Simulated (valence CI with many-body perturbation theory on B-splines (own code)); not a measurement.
## Level structure of Rf⁵⁵⁺

Method: configuration interaction combined with many-body perturbation theory (CI+MBPT): three valence electrons over a frozen Dirac-Fock core [Kr] 4d10, a basis of 7 s, 7 p, 7 d, 7 f, 4 g, 2 h functions for each j, with the one-electron correlation potential Σ1 (screened to all orders), the two-electron term Σ2, the three-electron term Σ3, Breit, model QED; selected single and double excitations, second order for the rest, scaled by the run's own slope (own B-spline code, finite nucleus).

No measured spectrum was set against this ion. As an estimate, large intervals hold to a few tenths of a per cent, small ones and those within an open d or f shell to about a per cent. The list stops below the first excitations out of the core. The start configuration was taken from a lighter ion of the sequence.

Levels 1 to 41 of 41, with energies above the lowest level, (4f5/2^3) J=9/2. "Leading %" is the weight of the configuration and term that name the level; weights of strongly mixed levels are sums over their largest components and can fall short. In the jj column 3d3/2^4 stands for four electrons in 3d with j = 3/2. Lifetimes count E1, E2, E3, M1 and M2 decay at the calculated energies, and are blank where another channel may lead or the interval is too uncertain; long ones can be off by a factor of two.

```csv
No.,Configuration,Term,J,E (cm⁻¹),Leading %,Second component,Lifetime,Leading jj
1,4f³,⁴I°,9/2,0,57,34 % 4f³ ²H°,,4f5/2^3 (98 %)
2,4f³,²D°,3/2,72233,44,32 % 4f³ ⁴F°,,4f5/2^3 (98 %)
3,4f³,⁴G°,5/2,119380,40,38 % 4f³ ²F°,21.1 ms,4f5/2^3 (98 %)
4,4f³,⁴I°,11/2,221700,86,13 % 4f³ ²H°,3.19 μs,4f5/2^2 4f7/2 (99 %)
5,4f³,²G°,9/2,258610,35,31 % 4f³ ⁴I°,5.30 μs,4f5/2^2 4f7/2 (98 %)
6,4f³,²K°,13/2,285200,58,30 % 4f³ ⁴I°,300 μs,4f5/2^2 4f7/2 (96 %)
7,4f³,⁴F°,5/2,286750,64,22 % 4f³ ²D°,5.80 μs,4f5/2^2 4f7/2 (99 %)
8,4f³,⁴S°,3/2,289500,35,32 % 4f³ ⁴F°,6.19 μs,4f5/2^2 4f7/2 (99 %)
9,4f³,²G°,7/2,290230,54,22 % 4f³ ⁴G°,19.9 μs,4f5/2^2 4f7/2 (99 %)
10,4f³,²L°,15/2,318450,50,40 % 4f³ ²K°,3.69 ms,4f5/2^2 4f7/2 (97 %)
11,4f³,⁴G°,7/2,323910,57,20 % 4f³ ⁴F°,4.77 μs,4f5/2^2 4f7/2 (98 %)
12,4f³,⁴D°,5/2,344230,38,31 % 4f³ ²D°,4.99 μs,4f5/2^2 4f7/2 (98 %)
13,4f³,⁴D°,1/2,344360,65,35 % 4f³ ²P°,6.88 μs,4f5/2^2 4f7/2 (100 %)
14,4f³,⁴D°,3/2,345350,42,37 % 4f³ ²D°,13.9 μs,4f5/2^2 4f7/2 (98 %)
15,4f³,²I°,11/2,347380,44,42 % 4f³ ²H°,94.4 μs,4f5/2^2 4f7/2 (98 %)
16,4f³,²H°,9/2,375030,38,29 % 4f³ ²G°,138 μs,4f5/2^2 4f7/2 (92 %)
17,4f³,⁴I°,13/2,472240,70,27 % 4f³ ²K°,2.01 μs,4f5/2 4f7/2^2 (97 %)
18,4f³,⁴D°,7/2,483990,41,35 % 4f³ ²F°,17.0 μs,4f5/2^2 4f7/2 (83 %)
19,4f³,²H°,9/2,510120,41,34 % 4f³ ⁴F°,2.41 μs,4f5/2 4f7/2^2 (99 %)
20,4f³,⁴I°,15/2,519460,48,40 % 4f³ ²L°,,4f5/2 4f7/2^2 (92 %)
21,4f³,²H°,11/2,521320,65,18 % 4f³ ⁴G°,4.22 μs,4f5/2 4f7/2^2 (97 %)
22,4f³,⁴F°,7/2,523760,47,40 % 4f³ ²G°,2.76 μs,4f5/2 4f7/2^2 (96 %)
23,4f³,⁴S°,3/2,533660,41,29 % 4f³ ²D°,2.61 μs,4f5/2 4f7/2^2 (99 %)
24,4f³,²D°,5/2,555590,67,22 % 4f³ ⁴F°,4.13 μs,4f5/2 4f7/2^2 (99 %)
25,4f³,⁴G°,9/2,557290,49,31 % 4f³ ²H°,2.81 μs,4f5/2 4f7/2^2 (96 %)
26,4f³,²P°,1/2,574100,65,35 % 4f³ ⁴D°,4.22 μs,4f5/2 4f7/2^2 (100 %)
27,4f³,²I°,11/2,574990,38,33 % 4f³ ⁴G°,,4f5/2 4f7/2^2 (98 %)
28,4f³,²I°,13/2,580230,85,15 % 4f³ ²K°,7.32 μs,4f5/2 4f7/2^2 (99 %)
29,4f³,²L°,17/2,588610,100,,8.01 μs,4f5/2 4f7/2^2 (100 %)
30,4f³,²D°,3/2,595090,46,41 % 4f³ ⁴D°,2.30 μs,4f5/2 4f7/2^2 (98 %)
31,4f³,²F°,5/2,607950,48,30 % 4f³ ⁴D°,1.89 μs,4f5/2 4f7/2^2 (99 %)
32,4f³,⁴D°,7/2,627810,36,33 % 4f³ ²F°,3.71 μs,4f5/2 4f7/2^2 (86 %)
33,4f³,²G°,9/2,651680,73,21 % 4f³ ²H°,,4f5/2 4f7/2^2 (94 %)
34,4f³,²F°,7/2,676800,47,42 % 4f³ ²G°,5.61 μs,4f5/2 4f7/2^2 (94 %)
35,4f³,²K°,15/2,740140,48,41 % 4f³ ⁴I°,1.99 μs,4f7/2^3 (95 %)
36,4f³,²F°,5/2,757540,57,33 % 4f³ ²D°,,4f5/2 4f7/2^2 (81 %)
37,4f³,²G°,9/2,773440,50,26 % 4f³ ⁴F°,1.93 μs,4f7/2^3 (97 %)
38,4f³,²H°,11/2,798560,51,34 % 4f³ ⁴G°,1.91 μs,4f7/2^3 (97 %)
39,4f³,²D°,3/2,802690,44,38 % 4f³ ²P°,1.85 μs,4f7/2^3 (99 %)
40,4f³,²F°,5/2,889440,56,31 % 4f³ ²D°,1.91 μs,4f7/2^3 (81 %)
41,4f³,²F°,7/2,923530,62,21 % 4f³ ²G°,1.39 μs,4f7/2^3 (93 %)
```

The ionisation energy to 4f² ³H4 of the next ion comes out as 3237.5 eV. All 41 levels together are meant to be complete up to 2388100 cm⁻¹.

Time and hardware: the run behind this took 54 s (wall time) on one thread of Intel Xeon at 2.3 GHz. The host was shared with other jobs.
